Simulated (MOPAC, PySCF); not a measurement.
Isomers of CH8N2Si. Isolated molecules, 0 K electronic values unless said otherwise. One relaxed conformer stands for each flexible species; it need not be the lowest. Strings in code marks are SMILES.

Quantity: electronic energy of isomers of CH8N2Si relative to `CN[SiH2]N`, in kcal/mol. Semi-empirical values (MOPAC) are differences of heats of formation.

Level 1: B3LYP-D3(BJ)/def2-TZVP (PySCF)
Level 2: PBE-D3(BJ)/def2-TZVP // B3LYP-D3(BJ)/def2-TZVP (PySCF)
Level 3: B3LYP/LANL2DZ // B3LYP-D3(BJ)/def2-TZVP (PySCF)
Level 4: PM3 // B3LYP-D3(BJ)/def2-TZVP (MOPAC)

```csv
species,level 1,level 2,level 3,level 4
`NCN[SiH3]`,27.2,25.5,27.0,19.9
`NC[SiH2]N`,18.1,15.8,16.8,7.62
`NC(N)[SiH3]`,43.8,40.1,40.9,28.9
```
